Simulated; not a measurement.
Reactions of C₂H₇BO, SMILES `CCBO`.

Gas-phase electronic energies from the program, PBE0-D4/def2-TZVP geometries. CCSD(T)/CBS is the MP2 limit (def2-TZVPP, def2-QZVPP) plus CCSD(T) − MP2 in def2-TZVPP, frozen cores. This one scheme is used for every species. Functionals use def2-TZVPP. B3LYP here is the variant with VWN-RPA as its local correlation; programs differ in this. def2 core potentials past Kr. For In, Se, Te outer-core shells are correlated without core-valence functions, which leaves a few kJ/mol of doubt a bond. Scalar relativity is left out up to krypton. Each species was taken in one conformer, which may not be the lowest.

```tsv
reaction	B3LYP-D4 (kcal/mol)	ωB97X-V (kcal/mol)	MP2/CBS(def2) (kcal/mol)	HF/CBS(def2) (kcal/mol)	CCSD(T)/CBS(def2) (kcal/mol)
`CCBO` + `CO[Si](N)(F)F` → `CN[Si](F)(F)OC` + `CBO`	4.9	5.5	6.9	5.4	6.4
`CCBO` + CH₃SH → `CCBSC` + H₂O	10.1	10.4	7.2	15.4	8.5
`CCBO` + H₂Se → `CCB[SeH]` + H₂O	13.4	13.6	9.4	16.7	10.8
`CCBO` + `OC[SeH]` → `CCB[SeH]` + `OCO`	14.5	13.2	13.6	13.5	13.2
`CCBO` → `BCOC`	63.7	63.4	68.6	62.0	66.3
`CCBO` + `O=C(S)O[SiH3]` → `CCB(O)S` + `O=CO[SiH3]`	-21.8	-22.6	-23.8	-23.4	-23.5
`CCBO` + `BC` → `CBBO` + `CC`	5.3	5.9	7.4	7.1	6.4
`CCBO` + `[NH2][InH][OH]` → `C[NH][InH][OH]` + `CBO`	6.1	6.7	7.6	6.8	7.2
`CCBO` + `[SiH3]S` → `CCBS[SiH3]` + H₂O	12.6	12.8	9.2	16.5	10.7
`CCBO` + H₂Te → `OB[TeH]` + `CC`	-12.3	-11.3	-14.6	-11.0	-12.9
```

Largest T1 diagnostic: 0.016, for `[NH2][InH][OH]`.

Wall-clock times of runs on species here (3 to 14 atoms): PBE0-D4/def2-TZVPP single point (24 runs), 0.2 to 6.5 s each on 2 to 4 threads, plus one NVIDIA H100 GPU for one of the runs; PBE0-D4/def2-TZVP vibrational analysis (19 runs), 0.8 s to 4 min each on 2 to 4 threads. They ran on various AMD EPYC, Arm Neoverse and Intel Xeon processors (where recorded). Some hosts and some GPUs were shared with other jobs. The program was a development build.
